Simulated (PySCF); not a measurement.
These 4 structures share the formula C7H16N2Si. Level of theory: PBE0-D3(BJ)/def2-SVP geometry optimisation, gas phase (PySCF 2.14.0). Energies are electronic, without zero-point or thermal terms, for one conformer each. No frequencies were run at this level. Point groups hold within 0.08 Å.

**Question.** Order them by energy at this level, lowest first, and give relative energies in kcal/mol.
A. `[CH2:1]1[CH2:2][CH2:3][CH:4]([SiH:5]2[NH:6][CH2:7][CH2:8][NH:9]2)[CH2:10]1` with C3–C4–Si5–N6 172°, C10–C1–C2–C3 -1°, C1–C2–C3–C4 -24°, C2–C3–C4–Si5 163°, C4–Si5–N6–C7 -134°
B. `[CH3:1][CH:2]([CH3:3])[C:4]1=[N:5][N:6]([CH3:7])[CH2:8][C@H:9]1[SiH3:10]` with C1–C2–C4–N5 0°, C4–N5–N6–C7 154°, N5–N6–C8–C9 -30°, N6–C8–C9–Si10 -90°, C2–C4–C9–C8 166°
C. `[CH3:1][CH:2]([CH3:3])[C:4]1=[N:5][N:6]([SiH3:7])[CH2:8][C@@H:9]1[CH3:10]` with C1–C2–C4–N5 -52°, C4–N5–N6–Si7 -172°, N5–N6–C8–C9 20°, N6–C8–C9–C10 100°, C2–C4–C9–C8 -171°
D. `[CH3:1][C@H:2]1[CH2:3][CH2:4][N:5]([SiH3:6])[N:7]1[CH:8]1[CH2:9][CH2:10]1` with N5–N7–C8–C9 156°, C1–C2–C3–C4 93°, C2–C3–C4–N5 7°, C3–C4–N5–Si6 -138°, C4–N5–N7–C8 88°

**Answer.** A (0.0), C (42.2), B (53.9), D (66.3).

As drawn, the lowest has an N–H bond and an Si–C bond, which the highest lacks; the highest has a three-membered ring and an N–N linkage, which the lowest lacks.

```tsv
SMILES	E (Eh)	E rel (kcal/mol)	dipole (D)	point group	A, B, C (MHz)
C1CCC([SiH]2NCCN2)C1	-674.49729	0.0	0.68	C1	2870, 604.8, 540.2
CC(C)C1=NN([SiH3])C[C@@H]1C	-674.42997	42.2	2.24	C1	1613, 757.4, 601.3
CC(C)C1=NN(C)C[C@H]1[SiH3]	-674.41141	53.9	1.66	C1	1261, 960.1, 657.4
C[C@H]1CCN([SiH3])N1C1CC1	-674.39162	66.3	1.87	C1	1314, 1060, 787.9
```

**Question.** How do the relative energies change in single points at PBE0/pcSseg-1 (no added dispersion term) on the same geometries?

**Answer.** 
| SMILES | PBE0-D3(BJ)/def2-SVP (kcal/mol) | PBE0/pcSseg-1 (kcal/mol) | shift |
| --- | --- | --- | --- |
| C1CCC([SiH]2NCCN2)C1 | 0.0 | 0.0 | 0.0 |
| CC(C)C1=NN([SiH3])C[C@@H]1C | 42.2 | 41.9 | -0.3 |
| CC(C)C1=NN(C)C[C@H]1[SiH3] | 53.9 | 54.2 | +0.3 |
| C[C@H]1CCN([SiH3])N1C1CC1 | 66.3 | 67.8 | +1.5 |

Each column counts from its own lowest isomer. The order is unchanged; the largest shift is 1.5 kcal/mol.

Wall time of the runs with 26 atoms in the input: PBE0/pcSseg-1 NMR shielding (4 runs), 66 s to 2 min each; PBE0-D3(BJ)/def2-SVP geometry optimisation (4 runs), 6.7 to 10 min each. They ran on one thread of various Arm Neoverse and Intel Xeon processors. The times give a sense of scale, and aren't a controlled comparison. The hosts were shared with other jobs, which can slow a run.
